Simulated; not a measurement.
Q: Charge is removed step by step from the 6p up level of the bismuth ion Bi+, starting from [Hg] 6p(up 2, down 0). Level of theory: scalar-relativistic Kohn-Sham, PBEsol, spin-polarised, spherical densities, finite nucleus; Fermi nuclear charge, rms radius 5.5211 fm (a radial shooting solver on a logarithmic mesh with Libxc functionals). At the starting occupation the eigenvalue is -12.086 eV. Estimate the energy to remove one whole electron from this level, the eigenvalue at the end, and how far E(n) bends from a straight line.

A: Delta-SCF 15.822 eV; final eigenvalue -19.658 eV; the deviation from the straight line is -0.947 eV at 0.5 electron removed, the largest on the grid computed. Slater's transition state (half an electron removed) gives 15.808 eV. Integrating minus the eigenvalue over the occupation (Janak's theorem) gives 15.829 eV. In this scalar-relativistic scheme the density is built from large components alone, so the theorem holds only approximately. The mean slope of the eigenvalue, de/dn, is 7.57 eV per electron. Ionisation energy of Bi+ in the NIST Atomic Spectra Database: 16.703 eV (measured).

Beside tabulated values, note that scalar-relativistic runs lack spin-orbit coupling.

Cost: 9 timed runs behind this took 0.38 to 0.39 s of wall time each (median 0.38 s), on one thread (processor not recorded).
